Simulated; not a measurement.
`C[Si](Cl)(Cl)I` + HCl → `Cl[Si](Cl)(Cl)I` + CH₄ at 700 K and 1 bar (ligand exchange at the Si–C bond).

Isolated molecules relaxed with PBE0-D4/def2-TZVP; ΔE leaves out vibrations. CCSD(T)/CBS is the MP2 limit (def2-TZVPP, def2-QZVPP) plus CCSD(T) − MP2 in def2-TZVPP, frozen cores. This one scheme is used for every species. Elements past krypton have def2 core potentials. For I outer-core shells are correlated without core-valence functions, which leaves a few kJ/mol of doubt a bond.

| species | CCSD(T)/CBS energy (Eh) | H − E (kJ/mol) | S (J/(mol·K)) |
| --- | --- | --- | --- |
| `C[Si](Cl)(Cl)I` | -1546.10079 | 182.7 | 485.2 |
| HCl | -460.38127 | 38.4 | 211.8 |
| `Cl[Si](Cl)(Cl)I` | -1966.04944 | 78.2 | 449.5 |
| CH₄ | -40.46206 | 145.9 | 224.0 |

H − E and S are ideal-gas, rigid-rotor, harmonic terms from PBE0-D4/def2-TZVP. 1 Eh = 2625.50 kJ/mol, R = 8.31446 J/(mol·K).

Task: By hand: ΔE, ΔH, ΔS and ΔG.

Result: ΔE = (-1966.04944) + (-40.46206) − (-1546.10079) − (-460.38127) = -0.02944 Eh = -77.3 kJ/mol. Δ(H − E) = 78.2 + 145.9 − 182.7 − 38.4 = 3.0, so ΔH = -74.3 kJ/mol. ΔS = 449.5 + 224.0 − 485.2 − 211.8 = -23.5 J/(mol·K). ΔG = -74.3 − 700 × (-23.5)/1000 = -57.8 kJ/mol.

Task: By hand: the equilibrium constant, and the temperature at which ΔG would vanish if ΔH and ΔS stayed fixed.

Result: log₁₀ K = −ΔG/(RT ln 10) = 4.3. ΔG = 0 at ΔH/ΔS = 3162 K, far beyond where these terms or the molecules hold.

ΔH outweighs TΔS. A doubt of 5 kJ/mol in ΔE shifts log₁₀ K by 0.4 here. These are equilibria of isolated gas molecules and say nothing of rates. Largest T1 diagnostic: 0.009 (customary marks: 0.02 for closed shells, 0.045 for open ones).

Wall times of runs on species here (2 to 8 atoms): PBE0-D4/def2-TZVPP single point (4 runs), 0.2 to 3.7 s each; PBE0-D4/def2-TZVP relaxation (4 runs), 0.65 to 20 s each; CCSD(T)/def2-TZVPP single point (4 runs), 0.25 to 99 s each; PBE0-D4/def2-TZVP vibrational analysis (4 runs), 1.5 to 96 s each. They ran on 2 to 4 threads of AMD EPYC 9R45 or Intel Xeon Platinum 8581C (where recorded). Some hosts were shared, and the program was a development build.
